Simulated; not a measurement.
Reactions of `CN[SiH2]CCl`.

Computed with an electronic-structure code on PBE0-D4/def2-TZVP structures; ΔE is electronic, products minus reactants. CBS: MP2 limit from def2 TZ/QZ plus the TZ coupled-cluster correction, frozen cores. This one scheme is used for every species. Functionals use def2-TZVPP. B3LYP here is the variant with VWN-RPA as its local correlation; programs differ in this. def2 core potentials past Kr. For Ge, I outer-core shells are correlated without core-valence functions, which leaves a few kJ/mol of doubt a bond. Scalar relativity is left out up to krypton. Each species was taken in one conformer, which may not be the lowest.

```tsv
reaction	CCSD/CBS(def2) (kcal/mol)	B3LYP-D4 (kcal/mol)	HF/CBS(def2) (kcal/mol)	CCSD(T)/CBS(def2) (kcal/mol)
`CN[SiH2]CCl` + `C[NH][AlH][NH2]` → `C[N](C)[AlH][NH2]` + `N[SiH2]CCl`	-2.3	-2.3	-1.2	-2.7
`CN[SiH2]CCl` + `BCl` → `ClBCCl` + `CN[SiH3]`	-0.5	-1.2	-0.6	-0.7
`CN[SiH2]CCl` + `C[S][Ge][SH]` → `C[S][Ge][S]C` + `N[SiH2]CCl`	-7.2	-6.8	-4.6	-7.8
`CN[SiH2]CCl` + `C=N` → `C=N[SiH2]NC` + `CCl`	-12.0	-12.5	-15.1	-11.7
`CN[SiH2]CCl` + HI → `ClCI` + `CN[SiH3]`	13.8	13.7	14.4	13.3
`CN[SiH2]CCl` + NH₃ → `CN[SiH2]N` + `CCl`	-15.3	-14.9	-18.7	-14.6
`CN[SiH2]CCl` + CH₃OH → `OC[SiH2]CCl` + CH₃NH₂	17.0	16.3	20.1	16.4
`CN[SiH2]CCl` + `C#C` → `C#C[SiH2]CCl` + CH₃NH₂	4.3	4.2	4.3	4.1
```

Largest T1 diagnostic: 0.014, for `C[S][Ge][SH]`.

Wall times of runs on species here: PBE0-D4/def2-TZVP vibrational analysis (17 runs), 3.1 s to 3.1 min each. They ran on 2 to 4 threads of various AMD EPYC, Arm Neoverse and Intel Xeon processors (where recorded), plus one NVIDIA H100 GPU for one of the runs. Some shared hosts and GPUs; development build.
